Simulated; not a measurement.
C12H24O18Sn6 (started as a model of: [RSn(O)(O2CR')]6, R = Me, R' = H), relaxed as a singlet with RKS r2SCAN-D4/def2-SVP, starting from the GFN1-xTB geometry. Force threshold 0.03 eV/Å.

In the def2 sets Sn takes a core potential; there is no spin–orbit coupling. Single mean-field runs in def2-SVP are fitted with def2-universal-jkfit.

Start:

```xyz
60

Sn   -1.004    2.045    0.940
O     0.601    2.026   -0.385
Sn    1.137    0.851   -2.014
O    -0.216   -0.730   -2.012
Sn   -1.956   -1.155   -0.951
O    -2.058    0.301    0.528
O     0.215    0.732    2.014
Sn    1.955    1.156    0.952
O     2.059   -0.300   -0.527
Sn    1.004   -2.044   -0.939
O    -0.601   -2.025    0.385
Sn   -1.135   -0.850    2.014
C    -2.224    3.356   -0.186
O    -0.038    3.766    1.918
O     2.064    3.037    2.096
C     1.145    3.848    2.277
O    -2.311    2.294    2.697
O    -2.232    0.246    3.580
C    -2.564    1.439    3.557
C     0.207    1.992   -3.533
O     2.932    2.116   -2.185
O     3.638    2.147   -0.068
C     3.715    2.417   -1.275
O     2.237   -0.246   -3.576
O     2.311   -2.295   -2.695
C     2.567   -1.439   -3.554
C    -3.284   -0.283   -2.348
O    -2.065   -3.036   -2.098
O     0.037   -3.763   -1.918
C    -1.145   -3.845   -2.279
O    -3.638   -2.145    0.069
O    -2.933   -2.111    2.187
C    -3.716   -2.415    1.276
C     3.283    0.281    2.347
C     2.220   -3.358    0.186
C    -0.204   -1.992    3.531
H    -2.383    2.848   -1.120
H    -3.131    3.492    0.373
H    -1.659    4.263   -0.301
H     1.419    4.775    2.838
H    -3.173    1.791    4.426
H     0.987    2.277   -4.215
H    -0.519    1.337   -3.979
H    -0.241    2.833   -3.037
H     4.610    3.012   -1.583
H     3.176   -1.791   -4.422
H    -2.798   -0.395   -3.300
H    -4.207   -0.829   -2.283
H    -3.386    0.745   -2.053
H    -1.418   -4.772   -2.841
H    -4.610   -3.010    1.584
H     2.804    0.404    3.301
H     3.372   -0.751    2.058
H     4.211    0.817    2.273
H     2.371   -2.859    1.126
H     1.659   -4.269    0.287
H     3.133   -3.486   -0.367
H    -0.982   -2.273    4.217
H     0.239   -2.836    3.034
H     0.527   -1.339    3.973
```

Task: Estimate the energy that the relaxation releases and the steps that it takes.

Result: 1.45 eV, in 18 steps; 2.1 min on 4 threads of AMD EPYC 7R13 on a shared host and a share (37 GiB) of an NVIDIA H100 80GB HBM3. The force fell under the threshold at step 7, but the optimiser went on and released 0.016 eV more. No frequencies were taken in this run, so the end may be a saddle point.

Task: Does the start keep its bonding and symmetry?

Result: By distances, no bond broke or formed. The bond that changes most is O11–Sn12, from 2.08 to 2.11 Å (atoms count from 1). Point group Ci at the start, Ci at the end, both within 0.05 Å.

Task: Predict the relaxed structure.

Result: 
Cartesian coordinates in Å:
```
Sn -1.071 2.109 0.857
O 0.663 1.999 -0.332
Sn 1.086 0.903 -2.083
O -0.158 -0.793 -1.971
Sn -2.017 -1.105 -1.026
O -2.033 0.254 0.584
O 0.158 0.793 1.971
Sn 2.017 1.105 1.027
O 2.033 -0.253 -0.584
Sn 1.071 -2.109 -0.857
O -0.663 -1.999 0.333
Sn -1.086 -0.903 2.084
C -2.306 3.384 -0.322
O -0.063 3.767 1.889
O 2.064 3.020 2.100
C 1.134 3.849 2.265
O -2.320 2.315 2.651
O -2.240 0.243 3.561
C -2.589 1.450 3.523
C 0.086 2.082 -3.549
O 2.925 2.096 -2.199
O 3.626 2.149 -0.046
C 3.715 2.412 -1.272
O 2.240 -0.242 -3.561
O 2.320 -2.314 -2.651
C 2.589 -1.450 -3.523
C -3.346 -0.165 -2.401
O -2.065 -3.020 -2.099
O 0.063 -3.767 -1.888
C -1.134 -3.849 -2.265
O -3.626 -2.149 0.047
O -2.925 -2.096 2.200
C -3.715 -2.411 1.273
C 3.345 0.163 2.401
C 2.307 -3.384 0.320
C -0.085 -2.081 3.550
H -2.114 3.190 -1.387
H -3.357 3.180 -0.079
H -2.053 4.425 -0.080
H 1.405 4.777 2.815
H -3.219 1.798 4.372
H 0.626 1.970 -4.499
H -0.948 1.725 -3.663
H 0.098 3.132 -3.226
H 4.610 2.997 -1.578
H 3.218 -1.798 -4.372
H -2.957 -0.300 -3.419
H -4.328 -0.648 -2.301
H -3.430 0.903 -2.157
H -1.405 -4.777 -2.815
H -4.610 -2.997 1.579
H 2.961 0.308 3.420
H 3.419 -0.907 2.164
H 4.330 0.637 2.294
H 2.103 -3.203 1.386
H 2.065 -4.425 0.066
H 3.359 -3.168 0.089
H -0.618 -1.960 4.502
H -0.107 -3.132 3.232
H 0.952 -1.730 3.655
```
Bond lengths (bridged metal pairs left out): 30 × O–Sn 2.11 to 2.20 Å; 12 × C–O 1.26 Å; 6 × C–Sn 2.13 Å; 24 × C–H 1.10 to 1.11 Å.
